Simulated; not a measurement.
The gradient vanishes at this geometry of ReO2H3 (point group D3h).

```xyz
6

Re     0.0000     0.0000     0.0000
O      0.0000     0.0000     1.7657
O      0.0000     0.0000    -1.7657
H      1.6421     0.0000     0.0000
H     -0.8210     1.4222     0.0000
H     -0.8210    -1.4222     0.0000
```
Charge 0, spin multiplicity 1.

A frequency calculation with PBE/def2-TZVP with def2 ECPs, restricted as run follows. What does it show?

Saddle of order 2, 66i, 66i cm⁻¹. Modes (cm⁻¹): 66i, 66i, 650, 733, 733, 884 (the lowest ones). The lowest imaginary mode moves mainly O2, O3. Stepping along it and relaxing lowers the energy by 0.38 kcal/mol: the bonds are kept, in a shape that is distorted trigonal bipyramidal, trans O/O (that point against this one: sorted bond angles differing by up to 20°), and the point group is then C2v (minimum). Another start of this set ends 39.9 kcal/mol lower than the final point (five-coordinate with largest angles of 126° and 121°; that end against this one: O–Re 1.71 against 1.76 Å; sorted bond angles differing by up to 60°; C2v). Spin–orbit coupling is left out, which matters for heavy atoms.
